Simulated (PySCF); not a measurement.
Symmetry of computed structures. Computed with PBE0-D3(BJ)/def2-SVP geometry optimisation, gas phase (PySCF 2.14.0). The symmetry is that of the one conformer found, every atom within 0.08 Å of its image; none is proved a minimum here. The geometries of the anions come from a basis without diffuse functions.

(1) `F[C@@H]1C[C@@H]1[SiH3]`: symmetry, top, dipole?

(2) What symmetry has `[BH2:1][B:2]([NH2:3])[NH2:4]`?

(3) Point group, rotor type and polarity of `C[SiH2][SiH3]`?

(4) `[S]=[V-3](=[S])(=[S])=[S]` ([VS4]3-): symmetry, top, dipole?

(5) What symmetry has `[F:1][CH:2]1[CH2:3][SiH2:4][CH2:5]1` with F1–C2–C3–Si4 -147°, C2–C3–Si4–C5 19°, C3–Si4–C5–C2 -19°, F1–C2–C5–Si4 147°?

(6) What symmetry has `[CH:1]#[C:2][GeH2:3][CH3:4]`?

(7) `[CH2:1]1[O:2][CH2:3][O:4][CH2:5][O:6]1` with O6–C1–O2–C3 -57°, C1–O2–C3–O4 57°, O2–C3–O4–C5 -57°, C3–O4–C5–O6 57° (1,3,5-trioxane): symmetry, top, dipole?

(8) Point group, rotor type and polarity of `[F:1]/[CH:2]=[C:3](/[F:4])[CH2:5][F:6]` with C2–C3–C5–F6 115°?

## Answers

(1) C1; asymmetric top; symmetry number 1; this conformer is chiral (no improper operation); dipole 1.89 D.

(2) C2v; asymmetric top; symmetry number 2; 4 operations, which sort the 10 atoms into 6 sets; dipole 1.76 D, along a, the twofold axis; A, B, C = 8858, 7702, 4267 MHz; heavy atoms equivalent by symmetry: N3/N4.

(3) Cs; near-prolate asymmetric top; symmetry number 1; 2 operations, which sort the 11 atoms into 8 sets; dipole 0.91 D, in the ab plane, which is the mirror; A, B, C = 12994, 3192, 2773 MHz.

(4) Td; spherical top; symmetry number 12; 24 operations, which sort the 5 atoms into 2 sets; dipole about the centre of mass forbidden by symmetry (computed 0.03 D); A, B, C = 1257, 1255, 1250 MHz.

(5) Cs; asymmetric top; symmetry number 1; 2 operations, which sort the 12 atoms into 9 sets; dipole 1.43 D, in the ac plane, which is the mirror; A, B, C = 8819, 2823, 2346 MHz; heavy atoms equivalent by symmetry: C3/C5.

(6) Cs; asymmetric top; symmetry number 1; 2 operations, which sort the 10 atoms into 8 sets; dipole 0.80 D, in the ab plane, which is the mirror; heavy atoms equivalent by symmetry: none.

(7) C3v; oblate symmetric top; symmetry number 3; 6 operations, which sort the 12 atoms into 4 sets; dipole 1.91 D, along the axis.

(8) C1; asymmetric top; symmetry number 1; this conformer is chiral (no improper operation); dipole 1.70 D; A, B, C = 4917, 2676, 1861 MHz.

Cost: 8 timed runs behind this (PBE0-D3(BJ)/def2-SVP geometry optimisation; inputs of 5 to 12 atoms) took 8 to 56 s of wall time each (median 28 s), on one thread of Arm Neoverse N1 or Intel Xeon Platinum 8259CL (where recorded). Some hosts were shared, so the times are rough.
